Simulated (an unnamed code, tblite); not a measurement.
Forces on ScCl porphine (C20H12ClN4Sc) at its PBE-D4/def2-SVP geometry. Total charge 0; singlet.

The xTB rows come from tblite. Single mean-field runs in def2-TZVP are fitted with def2-universal-jkfit. The restricted singlet is unstable towards broken spin symmetry in Hartree–Fock (as tested in another run); at BLYP-D4/def2-TZVP, r2SCAN-D4/def2-TZVP this wasn't settled.

GFN2-xTB (tblite), largest force 0.78 eV/Å:

```xyz
38
positions Å, forces eV/Å
C    -2.816   -1.213    3.053   -0.268   -0.312   -0.306
C    -3.240   -2.027    2.028    0.037    0.274    0.432
C    -2.356   -1.785    0.906    0.130    0.073    0.056
C    -2.468   -2.388   -0.359   -0.065    0.007   -0.019
C    -1.681   -2.121   -1.493    0.147    0.066    0.003
C    -1.880   -2.706   -2.803    0.273    0.156   -0.406
C    -0.934   -2.153   -3.634   -0.409   -0.242    0.193
C    -0.157   -1.231   -2.831   -0.028   -0.037    0.155
C     0.892   -0.426   -3.308   -0.023    0.032   -0.057
C     1.615    0.535   -2.581    0.014    0.006    0.162
C     2.635    1.405   -3.130    0.210    0.375    0.281
C     3.059    2.220   -2.106   -0.096   -0.213   -0.458
C     2.297    1.847   -0.931   -0.064   -0.146   -0.027
C     2.396    2.464    0.328   -0.004    0.068   -0.010
C     1.622    2.185    1.467   -0.080   -0.137    0.027
C     1.698    2.900    2.725   -0.332   -0.094    0.380
C     0.752    2.347    3.556    0.351    0.304   -0.219
C     0.097    1.294    2.806    0.094   -0.036   -0.125
C    -0.963    0.502    3.277   -0.046    0.043    0.026
C    -1.673   -0.473    2.556    0.054   -0.076   -0.131
N    -1.410   -0.843    1.254   -0.361   -0.308    0.394
N     0.649    1.210    1.544    0.246    0.299    0.480
N     1.434    0.818   -1.243    0.479    0.183   -0.343
N    -0.625   -1.235   -1.534   -0.130   -0.424   -0.429
H    -3.243   -1.110    4.057    0.305   -0.090   -0.715
H    -4.085   -2.726    2.023    0.609    0.493    0.017
H    -3.277   -3.122   -0.484    0.420    0.381    0.064
H    -2.657   -3.439   -3.054    0.565    0.514    0.172
H    -0.778   -2.342   -4.704   -0.112    0.119    0.766
H     1.151   -0.535   -4.371   -0.135    0.057    0.551
H     2.973    1.398   -4.174   -0.226    0.005    0.749
H     3.814    3.014   -2.140   -0.529   -0.577    0.017
H     3.134    3.274    0.422   -0.383   -0.420   -0.049
H     2.384    3.729    2.936   -0.485   -0.598   -0.137
H     0.505    2.632    4.586    0.192   -0.203   -0.731
H    -1.295    0.688    4.309    0.172   -0.096   -0.536
Sc    0.461   -0.490    0.199   -0.371    0.395   -0.161
Cl    1.972   -2.098    0.850   -0.151    0.161   -0.065
```

BLYP-D4/def2-TZVP (unnamed code), largest force 0.41 eV/Å:

```
C -0.150 -0.077 0.107
C -0.142 -0.062 0.126
C -0.197 -0.251 -0.225
C -0.102 -0.064 -0.019
C -0.301 -0.199 0.148
C -0.062 -0.103 -0.161
C -0.079 -0.113 -0.145
C 0.216 0.103 -0.306
C 0.014 0.004 -0.122
C -0.058 -0.169 -0.344
C 0.132 0.097 -0.115
C 0.123 0.082 -0.134
C 0.173 0.274 0.215
C 0.066 0.104 0.004
C 0.278 0.222 -0.157
C 0.043 0.123 0.151
C 0.061 0.133 0.136
C -0.239 -0.080 0.297
C -0.050 0.036 0.106
C 0.035 0.194 0.336
N 0.009 0.010 -0.011
N -0.009 -0.007 -0.013
N -0.014 -0.004 0.009
N 0.002 0.013 0.012
H 0.157 -0.042 -0.376
H 0.315 0.262 0.006
H 0.278 0.251 0.043
H 0.292 0.273 0.090
H -0.061 0.067 0.399
H -0.088 0.037 0.364
H -0.123 0.006 0.390
H -0.281 -0.298 0.009
H -0.252 -0.278 -0.032
H -0.258 -0.309 -0.075
H 0.095 -0.104 -0.385
H 0.114 -0.065 -0.354
Sc -0.207 0.221 -0.090
Cl 0.268 -0.285 0.116
```

r2SCAN-D4/def2-TZVP (unnamed code), largest force 0.57 eV/Å:

```
C -0.058 -0.123 -0.178
C 0.079 0.142 0.155
C -0.068 -0.068 -0.043
C -0.005 0.037 -0.006
C -0.084 -0.060 0.019
C 0.158 0.103 -0.123
C -0.150 -0.077 0.148
C 0.043 0.014 -0.093
C -0.026 0.025 0.010
C -0.002 -0.028 -0.099
C 0.055 0.127 0.177
C -0.084 -0.139 -0.157
C 0.056 0.079 0.039
C -0.035 0.008 -0.010
C 0.072 0.071 -0.023
C -0.162 -0.099 0.120
C 0.147 0.081 -0.150
C -0.055 -0.004 0.089
C -0.015 0.019 -0.029
C -0.010 0.042 0.096
N -0.253 -0.110 0.192
N 0.079 0.222 0.239
N 0.206 0.159 -0.211
N -0.126 -0.173 -0.258
H 0.220 -0.055 -0.522
H 0.438 0.363 0.004
H 0.389 0.353 0.060
H 0.403 0.380 0.128
H -0.083 0.097 0.554
H -0.125 0.053 0.510
H -0.174 0.006 0.541
H -0.391 -0.412 0.015
H -0.354 -0.389 -0.045
H -0.357 -0.429 -0.108
H 0.129 -0.146 -0.534
H 0.159 -0.090 -0.496
Sc -0.173 0.185 -0.076
Cl 0.157 -0.167 0.068
```

Wall time of the runs with 38 atoms in the input: BLYP-D4/def2-TZVP single point in the unnamed code, 8.1 s on one NVIDIA H100 GPU, with 2 threads; r2SCAN-D4/def2-TZVP single point in the unnamed code, 9 s on one NVIDIA H100 GPU, with 2 threads. They ran on 2 threads of AMD EPYC 7R13, plus one NVIDIA H100 GPU. The hosts and some GPUs were shared, and the unnamed code was a development build.
